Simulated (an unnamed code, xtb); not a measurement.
Loss of C2H6: C2H7BO2 → B(OH)O + C2H6

Species: C2H7BO2 `COB(C)O`, singlet; B(OH)O, singlet; C2H6 `CC`, singlet. 

Shapes, held fixed at every level: PBE0-D4/def2-TZVP. Flexible molecules stand in one conformer, not always the lowest. Programs: unnamed code, xtb 6.7.1. The zero-point and thermal change to 298 K, harmonic and unscaled (PBE0-D4/def2-TZVP), is -7.6 kJ/mol.

| level | kind | ΔH(298 K) (kJ/mol) | less CCSD(T)/CBS estimate | core time (sum over the molecules) |
| --- | --- | --- | --- | --- |
| GFN2-xTB | semi-empirical | -24.5 | -75.6 | – |
| B3LYP-D4/def2-TZVPP | global hybrid | +46.5 | -4.6 | 18 s |
| BHLYP-D4/def2-TZVPP | global hybrid | +61.4 | +10.3 | 12 s |
| PBE0-D4/def2-TZVPP | global hybrid | +62.8 | +11.7 | 11 s |
| r2SCAN0-D4/def2-TZVPP | global hybrid | +66.2 | +15.1 | 20 s |
| wB97X-V/def2-TZVPP | range-separated hybrid | +62.2 | +11.1 | 34 s |
| MP2/def2-SVP | perturbation theory | +32.0 | -19.1 | – |
| CCSD(T)/CBS estimate | coupled cluster or CI | +51.1 | 0.0 | 22 min |

The highest level, CCSD(T)/CBS estimate, gives ΔH(298 K) = +51.1 kJ/mol; the levels span -24.5 to +66.2. They disagree on the sign: 7 of 8 are positive. GFN2-xTB strays far from the other rows. The column of differences is taken from that level and isn't an error. No measured value is set beside it here. The CBS estimate extrapolates MP2 from def2-TZVPP and def2-QZVPP and adds CCSD(T) − MP2 in the triple-zeta set, cores frozen. Core time is wall time times threads, on shared x86 and Arm servers, and rough.

Timing: 34 of the runs behind this, on 1 to 4 threads of various AMD EPYC, Arm Neoverse and Intel Xeon processors (where recorded). Among them: PBE0-D4/def2-TZVP vibrational analysis in the unnamed code (3 runs, 4 to 12 atoms), 11 s to 2.1 min each on 2 to 4 threads. Each time covers all that its run computed. Some hosts were shared, and the unnamed code was a development build.
